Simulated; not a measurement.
Relaxed structures of C$_{2}$H$_{4}$SSi, closed shell (PBE0-D4/def2-TZVP; forces vanish, vibrations not checked; lower isomers may exist, and structures with a doubtful reference or unclear bonds are left out; Å). Computed with an electronic-structure code (basis: def2-TZVPP); correlated methods freeze the cores.

Question: Rank them by CCSD(T) energy, lowest first, and give each one's height above the lowest. Links in brackets join atoms within 1.22 times the sum of their covalent radii (1.1 for two metals). (An estimate is asked for; the value comes from the calculation.)
A.
C₂H₄SSi ([SiH2][CH][C][SH])
```
8
angstrom
Si -0.3879 0.7686 -0.2921
C -0.2716 -0.5700 0.8971
C 0.5920 -1.6051 0.7686
S 2.2066 -1.3885 0.4382
H 0.2929 0.5272 -1.5895
H -1.7674 1.2887 -0.5025
H 2.5425 -2.6567 0.1213
H -1.0734 -0.6117 1.6335
```
B.
C₂H₄SSi ([CH][C][SiH][SH2])
```
8
angstrom
Si 1.0793 0.1779 1.1659
C -0.5541 -2.0084 -0.2269
C 0.1189 -1.1123 0.2336
S -0.0137 1.9598 0.0071
H -1.2422 1.8706 0.5458
H -0.4198 1.4249 -1.1621
H 2.1673 0.3740 0.1220
H -1.1329 -2.8033 -0.6380
```
C.
C₂H₄SSi (C[SiH]=C=S)
```
8
angstrom
Si -0.4066 -0.8490 -0.1927
C -0.3700 1.0087 -0.4793
C 0.9599 -1.4139 0.7611
S 2.2450 -2.0876 1.2928
H -1.0259 1.2673 -1.3128
H -0.6956 1.5573 0.4059
H 0.6431 1.3215 -0.7375
H -1.6367 -1.3631 0.4654
```
D.
C₂H₄SSi ([SiH3]C=C=S)
```
8
angstrom
Si -0.3233 0.9845 -0.4232
C -0.3389 -0.7390 0.2710
C 0.7748 -1.3282 0.5978
S 2.1286 -1.9873 0.9721
H -0.9449 0.9966 -1.7735
H -1.1017 1.8970 0.4551
H 1.0835 1.4450 -0.5098
H -1.2780 -1.2687 0.4104
```

Answer: The calculation gives: D (0.0 kJ/mol), C (72.8 kJ/mol), B (169.1 kJ/mol), A (248.7 kJ/mol). Heights count from the lowest.

The T1 diagnostic stays at or below 0.029. The T1 diagnostic is large here, which may signal multireference character or strong orbital relaxation, so CCSD(T) is less sure. The restricted Hartree–Fock reference is unstable towards an unrestricted one at one or more of these structures. A large double-excitation amplitude points to some diradical character; no triplet was computed.

For scale, one of the runs: CCSD(T)/def2-TZVPP, 202 basis functions, launched by `dft run in.yaml --threads 2 --pin off --events-out ev --progress --plain --max-ram 4352MiB`. Hardware: 2 CPU threads of an Intel Xeon 6975P-C, shared host. Wall time 35 s; peak host memory 2.5 GiB.
